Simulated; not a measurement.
Task: Charge is removed step by step from the 4p down level of the zirconium ion Zr3+, starting from [Ar] 3d10 4s2 4p(up 3, down 3) 4d1. Calculated with a radial shooting solver on a logarithmic mesh with Libxc functionals: scalar-relativistic Kohn-Sham, r2SCAN, spin-polarised, spherical densities, finite nucleus; open shells are filled with parallel spins first (spin-orbit coupling, left out, can overturn this in heavy ions); meta-GGA in the generalised Kohn-Sham scheme; Fermi nuclear charge, rms radius 4.2694 fm. At the starting occupation the eigenvalue is -59.463 eV. Estimate the energy to remove one whole electron from this level, the eigenvalue at the end, and how far E(n) bends from a straight line.

Result: Delta-SCF 66.624 eV; final eigenvalue -73.914 eV; the deviation from the straight line is -1.807 eV at 0.5 electron removed, the largest on the grid computed. Slater's transition state (half an electron removed) gives 66.614 eV. Integrating minus the eigenvalue over the occupation (Janak's theorem) gives 66.639 eV. In this scalar-relativistic scheme the density is built from large components alone, so the theorem holds only approximately. The mean slope of the eigenvalue, de/dn, is 14.5 eV per electron.

Cost: 5 timed runs behind this took 0.18 s of wall time each, on one thread (processor not recorded).
